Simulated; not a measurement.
Species: B19P19H44 rod of 8 cages (charge 0, multiplicity 1).

The numbers are results of an electronic-structure code with PBE-D3(BJ)/def2-SVP, not measurements. No frequencies were computed at this level.

Input:
```yaml
crystal:
  periodic: [false, false, false]
  atoms:
    - { symbol: B, position_ang: [-1.699674, 0.557701, -0.628825] }
    - { symbol: P, position_ang: [-2.861784, -0.55884, 0.525617] }
    - { symbol: P, position_ang: [-0.583084, -0.5853, -1.715081] }
    - { symbol: P, position_ang: [-0.574125, 1.697633, 0.529521] }
    - { symbol: B, position_ang: [-3.962154, -1.704339, -0.599767] }
    - { symbol: B, position_ang: [-1.729857, -1.722187, -2.867074] }
    - { symbol: B, position_ang: [-1.666378, -1.695838, 1.666722] }
    - { symbol: B, position_ang: [0.565122, -1.746301, -0.600622] }
    - { symbol: B, position_ang: [0.529634, 0.578368, -2.88663] }
    - { symbol: B, position_ang: [0.530492, 0.572538, 1.704227] }
    - { symbol: B, position_ang: [0.596777, 2.837044, -0.611] }
    - { symbol: P, position_ang: [-2.830693, -2.84785, -1.710572] }
    - { symbol: P, position_ang: [-0.578338, -2.829818, 0.562271] }
    - { symbol: P, position_ang: [-0.592204, -0.575458, 2.798877] }
    - { symbol: P, position_ang: [1.685718, -0.589436, 0.505379] }
    - { symbol: P, position_ang: [1.73466, 1.709846, -1.715131] }
    - { symbol: B, position_ang: [-1.677701, -3.94168, -0.61304] }
    - { symbol: B, position_ang: [2.81742, 0.566054, -0.602443] }
    - { symbol: P, position_ang: [-5.103967, -2.808021, 0.524478] }
    - { symbol: P, position_ang: [-2.875232, -2.806867, 2.801324] }
    - { symbol: P, position_ang: [1.684187, 1.672402, 2.813053] }
    - { symbol: P, position_ang: [1.65444, 3.971262, 0.553119] }
    - { symbol: B, position_ang: [-3.971939, -3.998499, -2.831247] }
    - { symbol: B, position_ang: [-4.002523, -3.996373, 1.667545] }
    - { symbol: B, position_ang: [2.839331, 2.840211, -2.831735] }
    - { symbol: B, position_ang: [2.834484, 2.855194, 1.637936] }
    - { symbol: P, position_ang: [-2.861936, -5.134705, 0.562904] }
    - { symbol: P, position_ang: [3.957141, 1.713868, 0.571371] }
    - { symbol: B, position_ang: [-6.255112, -3.955603, -0.601605] }
    - { symbol: B, position_ang: [2.869523, 5.102966, -0.575557] }
    - { symbol: P, position_ang: [-5.128326, -5.088491, -1.735975] }
    - { symbol: P, position_ang: [3.980885, 3.954979, -1.742464] }
    - { symbol: B, position_ang: [-3.941429, -6.255327, -0.582182] }
    - { symbol: B, position_ang: [5.12555, 2.822364, -0.555238] }
    - { symbol: P, position_ang: [3.978998, 3.944366, 2.851781] }
    - { symbol: P, position_ang: [3.97284, 6.203709, 0.521638] }
    - { symbol: B, position_ang: [5.053368, 5.077319, 1.66433] }
    - { symbol: P, position_ang: [6.218753, 3.957566, 0.52237] }
    - { symbol: H, position_ang: [-2.431082, 1.263398, -1.266994] }
    - { symbol: H, position_ang: [-3.644202, 0.252767, 1.394417] }
    - { symbol: H, position_ang: [-1.410213, 2.512879, 1.373117] }
    - { symbol: H, position_ang: [-4.639325, -1.043146, -1.281414] }
    - { symbol: H, position_ang: [-1.024155, -2.404489, -3.530749] }
    - { symbol: H, position_ang: [-2.39157, -1.019038, -3.556129] }
    - { symbol: H, position_ang: [1.245184, -2.382695, -1.3057] }
    - { symbol: H, position_ang: [1.221624, -0.097882, -3.51524] }
    - { symbol: H, position_ang: [-0.104907, 1.266796, -3.535319] }
    - { symbol: H, position_ang: [-0.105486, 3.521243, -1.320555] }
    - { symbol: H, position_ang: [0.225366, -3.65617, 1.337767] }
    - { symbol: H, position_ang: [-1.408937, 0.262058, 3.654426] }
    - { symbol: H, position_ang: [0.269764, -1.35303, 3.641074] }
    - { symbol: H, position_ang: [2.528808, -1.388357, 1.328113] }
    - { symbol: H, position_ang: [-1.057891, -4.658215, -1.327406] }
    - { symbol: H, position_ang: [3.524527, -0.077689, -1.295583] }
    - { symbol: H, position_ang: [-5.954653, -2.010759, 1.328628] }
    - { symbol: H, position_ang: [-3.659442, -2.043083, 3.622879] }
    - { symbol: H, position_ang: [-2.043847, -3.669375, 3.650481] }
    - { symbol: H, position_ang: [0.877231, 2.537594, 3.632145] }
    - { symbol: H, position_ang: [2.524649, 0.904709, 3.62477] }
    - { symbol: H, position_ang: [0.892094, 4.806474, 1.383344] }
    - { symbol: H, position_ang: [-3.283052, -4.702483, -3.542224] }
    - { symbol: H, position_ang: [-4.657935, -3.266422, -3.527919] }
    - { symbol: H, position_ang: [-4.646336, -4.678264, 2.374613] }
    - { symbol: H, position_ang: [3.514551, 2.162082, -3.553419] }
    - { symbol: H, position_ang: [2.15265, 3.492472, -3.526054] }
    - { symbol: H, position_ang: [-2.073688, -5.959669, 1.359401] }
    - { symbol: H, position_ang: [4.841388, 0.865004, 1.370335] }
    - { symbol: H, position_ang: [-6.920532, -3.298924, -1.279077] }
    - { symbol: H, position_ang: [-6.97694, -4.655514, 0.084715] }
    - { symbol: H, position_ang: [2.117384, 5.78664, -1.252647] }
    - { symbol: H, position_ang: [-5.936286, -5.953731, -2.529423] }
    - { symbol: H, position_ang: [4.789968, 4.796541, -2.543604] }
    - { symbol: H, position_ang: [-3.30681, -6.980269, -1.304809] }
    - { symbol: H, position_ang: [-4.671756, -6.939069, 0.093024] }
    - { symbol: H, position_ang: [5.759397, 2.167965, -1.243556] }
    - { symbol: H, position_ang: [3.138227, 4.757621, 3.653355] }
    - { symbol: H, position_ang: [4.797468, 3.105656, 3.633886] }
    - { symbol: H, position_ang: [3.137949, 7.073963, 1.35359] }
    - { symbol: H, position_ang: [4.758031, 7.036362, -0.260616] }
    - { symbol: H, position_ang: [5.768513, 5.783852, 2.416206] }
    - { symbol: H, position_ang: [7.092966, 3.108964, 1.345375] }
    - { symbol: H, position_ang: [7.077805, 4.773182, -0.300492] }
basis:
  gaussian: { orbitals: def2-svp }
hamiltonian:
  xc: pbe
  dispersion: d3bj
relax:
  max_steps: 150
  f_tol: 0.02
scf:
  lower_state_search: "off"
```

Output:

```
Functional definition: PBE
these checks for a lower state are left out or cut short: stability, starts, cluster_reference, orbital_swaps, neighbouring_geometries, increment
9411 factors; their error is unknown
mean field evaluation 1: about -189842.6047 eV, gradient 1.2e2 eV
mean field evaluation 2: about -185764.9694 eV, gradient 9.2e2 eV
mean field evaluation 4: about -187607.5808 eV, gradient 6.6e2 eV
mean field evaluation 8: about -189899.1513 eV, gradient 1.7e0 eV
mean field evaluation 16: about -189899.0062 eV, gradient 2.1e-6 eV
mean field -189899.00621693 eV, -6978.6597603026 hartree, gradient 2.1e-6 eV, S^2 0.000000; 0 other end points of the search recorded, 0 dependent functions left out
reference -189899.00632171 eV, -6978.6597641531 hartree; 212, 212 occupied and 616, 616 virtual orbitals, 9411 factors
relax step   1: F+E_penalty+E_count = -189905.48548184 eV  Δ(F+E_penalty+E_count) = +0.000e0 eV  max|allowed force component| = 2.539e0 eV/Å  Δτ_max = 0.0000 Å  (44 SCF iters, accepted)
these checks for a lower state are left out or cut short: stability, starts, cluster_reference, orbital_swaps, neighbouring_geometries, increment
9411 factors; their error is unknown
mean field -189901.10957287 eV, -6978.7370572079 hartree, gradient 2.8e-6 eV, S^2 0.000000; 0 other end points of the search recorded, 0 dependent functions left out
reference -189901.10967788 eV, -6978.7370610667 hartree; 212, 212 occupied and 616, 616 virtual orbitals, 9411 factors
relax step   2: F+E_penalty+E_count = -189907.59101498 eV  Δ(F+E_penalty+E_count) = -2.106e0 eV  max|allowed force component| = 8.645e-1 eV/Å  Δτ_max = 0.1934 Å  (29 SCF iters, accepted)
these checks for a lower state are left out or cut short: stability, starts, cluster_reference, orbital_swaps, neighbouring_geometries, increment
9411 factors; their error is unknown
mean field evaluation 32: about -189901.4208 eV, gradient 2.2e-6 eV
mean field -189901.42075663 eV, -6978.7484930000 hartree, gradient 2.6e-6 eV, S^2 0.000000; 0 other end points of the search recorded, 0 dependent functions left out
reference -189901.42086174 eV, -6978.7484968626 hartree; 212, 212 occupied and 616, 616 virtual orbitals, 9411 factors
relax step   3: F+E_penalty+E_count = -189907.90355008 eV  Δ(F+E_penalty+E_count) = -3.125e-1 eV  max|allowed force component| = 1.076e-1 eV/Å  Δτ_max = 0.0846 Å  (24 SCF iters, accepted)
these checks for a lower state are left out or cut short: stability, starts, cluster_reference, orbital_swaps, neighbouring_geometries, increment
9411 factors; their error is unknown
mean field -189901.40742627 eV, -6978.7480031183 hartree, gradient 1.0e-6 eV, S^2 0.000000; 0 other end points of the search recorded, 0 dependent functions left out
reference -189901.40753156 eV, -6978.7480069876 hartree; 212, 212 occupied and 616, 616 virtual orbitals, 9411 factors
relax step   4: F+E_penalty+E_count = -189907.88524588 eV  Δ(F+E_penalty+E_count) = +1.830e-2 eV  max|allowed force component| = 2.288e-1 eV/Å  Δτ_max = 0.0576 Å  (26 SCF iters, rejected (line search))
these checks for a lower state are left out or cut short: stability, starts, cluster_reference, orbital_swaps, neighbouring_geometries, increment
9411 factors; their error is unknown
mean field -189901.43627961 eV, -6978.7490634588 hartree, gradient 1.0e-6 eV, S^2 0.000000; 0 other end points of the search recorded, 0 dependent functions left out
reference -189901.43638483 eV, -6978.7490673259 hartree; 212, 212 occupied and 616, 616 virtual orbitals, 9411 factors
relax step   5: F+E_penalty+E_count = -189907.91487584 eV  Δ(F+E_penalty+E_count) = -1.133e-2 eV  max|allowed force component| = 1.850e-2 eV/Å  Δτ_max = 0.0265 Å  (27 SCF iters, accepted)
Total energy: -189907.91498107 eV, -6978.9871513462 hartree
Atom 0 at    -1.721700     0.539627    -0.626830 Å, force    -0.006620     0.000470    -0.007098 eV/Å
Atom 1 at    -2.854322    -0.619933     0.462456 Å, force     0.000700    -0.009804    -0.006983 eV/Å
Atom 2 at    -0.578915    -0.578696    -1.786503 Å, force    -0.000665    -0.001550     0.007966 eV/Å
Atom 3 at    -0.570241     1.672700     0.464419 Å, force     0.005157    -0.001683    -0.012095 eV/Å
Atom 4 at    -4.026091    -1.755101    -0.611213 Å, force    -0.003571     0.013487    -0.001731 eV/Å
Atom 5 at    -1.729582    -1.735578    -2.887892 Å, force     0.011858     0.000811    -0.006059 eV/Å
Atom 6 at    -1.740047    -1.747342     1.642634 Å, force    -0.007148     0.015290    -0.008511 eV/Å
Atom 7 at     0.538586    -1.723205    -0.628019 Å, force     0.018496     0.003378    -0.004343 eV/Å
Atom 8 at     0.563960     0.566940    -2.889674 Å, force    -0.002486     0.001629    -0.003489 eV/Å
Atom 9 at     0.542732     0.546640     1.646098 Å, force     0.015068     0.004974    -0.007000 eV/Å
Atom 10 at     0.569514     2.834652    -0.618487 Å, force    -0.016446    -0.002387     0.003962 eV/Å
Atom 11 at    -2.873878    -2.871679    -1.771857 Å, force    -0.009904     0.001420     0.003411 eV/Å
Atom 12 at    -0.618605    -2.860160     0.458626 Å, force    -0.007825    -0.003856    -0.006568 eV/Å
Atom 13 at    -0.607894    -0.605798     2.713166 Å, force    -0.007031    -0.016508     0.000500 eV/Å
Atom 14 at     1.668707    -0.569547     0.465688 Å, force    -0.006686     0.003615    -0.009059 eV/Å
Atom 15 at     1.710779     1.713306    -1.775824 Å, force     0.005605    -0.001292     0.005903 eV/Å
Atom 16 at    -1.761596    -4.026990    -0.611845 Å, force     0.018366    -0.008238     0.000105 eV/Å
Atom 17 at     2.829824     0.569653    -0.618137 Å, force     0.006176    -0.010464    -0.010468 eV/Å
Atom 18 at    -5.151102    -2.910327     0.496396 Å, force    -0.000782    -0.000922    -0.002797 eV/Å
Atom 19 at    -2.892110    -2.890393     2.716936 Å, force    -0.006086    -0.005535     0.001936 eV/Å
Atom 20 at     1.677200     1.679508     2.729657 Å, force    -0.004516    -0.006650     0.001118 eV/Å
Atom 21 at     1.715281     3.956363     0.488970 Å, force     0.002606    -0.000686     0.005517 eV/Å
Atom 22 at    -4.028446    -4.021926    -2.885267 Å, force    -0.001418    -0.002166    -0.005693 eV/Å
Atom 23 at    -4.050971    -4.040300     1.676228 Å, force     0.013067     0.000575     0.005482 eV/Å
Atom 24 at     2.846896     2.850744    -2.903407 Å, force    -0.014221     0.011781    -0.011364 eV/Å
Atom 25 at     2.839597     2.838368     1.676138 Å, force     0.006084     0.009144    -0.001931 eV/Å
Atom 26 at    -2.920788    -5.144810     0.498660 Å, force    -0.005416     0.003286     0.013214 eV/Å
Atom 27 at     3.954661     1.712589     0.488128 Å, force    -0.001125     0.008033     0.003244 eV/Å
Atom 28 at    -6.348229    -4.030361    -0.580246 Å, force     0.009985     0.002590     0.000158 eV/Å
Atom 29 at     2.847979     5.135122    -0.603535 Å, force    -0.003346    -0.000465     0.010552 eV/Å
Atom 30 at    -5.118001    -5.108306    -1.672656 Å, force    -0.003463    -0.006203     0.003409 eV/Å
Atom 31 at     3.948452     3.947732    -1.726218 Å, force     0.014793    -0.000078     0.002116 eV/Å
Atom 32 at    -4.046739    -6.338953    -0.573733 Å, force     0.002534     0.003388    -0.008293 eV/Å
Atom 33 at     5.134883     2.844770    -0.603248 Å, force    -0.002749    -0.005469    -0.004990 eV/Å
Atom 34 at     3.979468     3.970915     2.764631 Å, force    -0.007796    -0.010381     0.009315 eV/Å
Atom 35 at     3.976940     6.195399     0.560805 Å, force    -0.000809     0.001591    -0.010963 eV/Å
Atom 36 at     5.153528     5.149873     1.730516 Å, force    -0.005714    -0.007752     0.003982 eV/Å
Atom 37 at     6.197605     3.975531     0.556721 Å, force    -0.006847     0.001795    -0.004366 eV/Å
Atom 38 at    -2.420815     1.287783    -1.294650 Å, force     0.002972     0.000719    -0.000249 eV/Å
Atom 39 at    -3.592519     0.199855     1.393416 Å, force     0.003032    -0.000354    -0.001265 eV/Å
Atom 40 at    -1.309785     2.495524     1.390533 Å, force     0.000280    -0.001553     0.002993 eV/Å
Atom 41 at    -4.706798    -0.995155    -1.287176 Å, force    -0.000898    -0.006197     0.002553 eV/Å
Atom 42 at    -0.966961    -2.444963    -3.536660 Å, force    -0.005169     0.002482    -0.000127 eV/Å
Atom 43 at    -2.429385    -0.981343    -3.555762 Å, force    -0.003755    -0.000205     0.004363 eV/Å
Atom 44 at     1.291612    -2.417229    -1.296093 Å, force    -0.005098     0.003651     0.001091 eV/Å
Atom 45 at     1.331736    -0.127677    -3.545785 Å, force    -0.001678    -0.001966     0.000206 eV/Å
Atom 46 at    -0.134969     1.334468    -3.541662 Å, force     0.001545    -0.000947    -0.000812 eV/Å
Atom 47 at    -0.129649     3.582990    -1.284612 Å, force     0.006128     0.000638    -0.000020 eV/Å
Atom 48 at     0.202982    -3.604592     1.382477 Å, force     0.000935     0.007663     0.004512 eV/Å
Atom 49 at    -1.352532     0.206289     3.633086 Å, force     0.002012     0.004142     0.002014 eV/Å
Atom 50 at     0.206840    -1.337278     3.641744 Å, force    -0.000352    -0.000351    -0.000396 eV/Å
Atom 51 at     2.491526    -1.307045     1.393964 Å, force    -0.002217     0.003026    -0.001132 eV/Å
Atom 52 at    -1.007471    -4.714189    -1.287826 Å, force    -0.005761     0.002087     0.001792 eV/Å
Atom 53 at     3.576889    -0.128102    -1.287183 Å, force     0.000030     0.000338     0.003648 eV/Å
Atom 54 at    -5.910490    -2.071083     1.384257 Å, force     0.003806    -0.004574    -0.001939 eV/Å
Atom 55 at    -3.584884    -2.042000     3.646481 Å, force    -0.000022    -0.001917    -0.002518 eV/Å
Atom 56 at    -2.052267    -3.596744     3.643272 Å, force     0.005825     0.003585     0.002112 eV/Å
Atom 57 at     0.932752     2.489224     3.650559 Å, force    -0.001570    -0.002313    -0.001951 eV/Å
Atom 58 at     2.483705     0.933560     3.652124 Å, force    -0.001671    -0.001406    -0.001869 eV/Å
Atom 59 at     0.983945     4.797741     1.402347 Å, force     0.001568    -0.003621    -0.004018 eV/Å
Atom 60 at    -3.278176    -4.734129    -3.546595 Å, force    -0.000926    -0.001317     0.003138 eV/Å
Atom 61 at    -4.740074    -3.268458    -3.543482 Å, force    -0.001421    -0.001215     0.000224 eV/Å
Atom 62 at    -4.720360    -4.710505     2.448272 Å, force    -0.000523     0.002489     0.002531 eV/Å
Atom 63 at     3.611936     2.153836    -3.556197 Å, force     0.002222    -0.002314     0.007615 eV/Å
Atom 64 at     2.142256     3.623164    -3.540128 Å, force     0.007621    -0.003623     0.001257 eV/Å
Atom 65 at    -2.084388    -5.904161     1.390005 Å, force    -0.009649     0.005192    -0.008231 eV/Å
Atom 66 at     4.793942     0.978549     1.400621 Å, force     0.001809    -0.000684     0.001022 eV/Å
Atom 67 at    -7.003264    -3.264444    -1.280935 Å, force    -0.002029    -0.005130     0.003781 eV/Å
Atom 68 at    -6.997247    -4.725669     0.195577 Å, force     0.000591    -0.003361     0.005702 eV/Å
Atom 69 at     2.136803     5.857431    -1.281059 Å, force     0.004107     0.002890    -0.000163 eV/Å
Atom 70 at    -5.956667    -5.950599    -2.470904 Å, force    -0.002995     0.003028     0.001628 eV/Å
Atom 71 at     4.834318     4.830364    -2.433810 Å, force    -0.000635     0.002405     0.006434 eV/Å
Atom 72 at    -3.285673    -7.001275    -1.272730 Å, force    -0.001473    -0.002900     0.004191 eV/Å
Atom 73 at    -4.746032    -6.981575     0.203944 Å, force    -0.003176     0.002634     0.004744 eV/Å
Atom 74 at     5.855923     2.134334    -1.283257 Å, force     0.000406     0.003669     0.004127 eV/Å
Atom 75 at     3.219455     4.757052     3.687924 Å, force     0.000603     0.001635    -0.002551 eV/Å
Atom 76 at     4.773446     3.201918     3.673789 Å, force    -0.002939     0.001089    -0.000593 eV/Å
Atom 77 at     3.252385     7.113281     1.385054 Å, force     0.002341     0.004771     0.002704 eV/Å
Atom 78 at     4.805230     7.105417    -0.166225 Å, force     0.001074    -0.003349     0.001648 eV/Å
Atom 79 at     5.841881     5.836115     2.463133 Å, force     0.002285     0.004329     0.003038 eV/Å
Atom 80 at     7.121982     3.257056     1.378973 Å, force     0.004510    -0.002514     0.000571 eV/Å
Atom 81 at     7.100895     4.805641    -0.176096 Å, force     0.000426     0.004181     0.000101 eV/Å
Dipole moment:     5.803265     5.793407     5.186067 e Å
Checks for a lower state left out: stability, starts, cluster_reference, orbital_swaps, neighbouring_geometries, increment
```

Cost: roughly 11 core-minutes.
